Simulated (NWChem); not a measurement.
```csv
,SMILES,formula,geometry optimised at
A,S[Te]SC,CH4S2Te,PBE0/def2-SVP
B,C[SiH](N)O,CH7NOSi,B3LYP/6-31G* (spherical d)
C,C[O][Al]([F])[SH],CH4AlFOS,PBE0/def2-SVP
D,I[Se]F,SeIF,PBE-D3(BJ)/def2-SVP
```

Rank by dipole moment, lowest first, as NWChem gives it at B3LYP/def2-SVP; def2 core potentials past Kr. Flexible species stand in one conformer each, which need not be the lowest.

A (0.66 D), C (0.99 D), D (1.73 D), B (2.27 D)
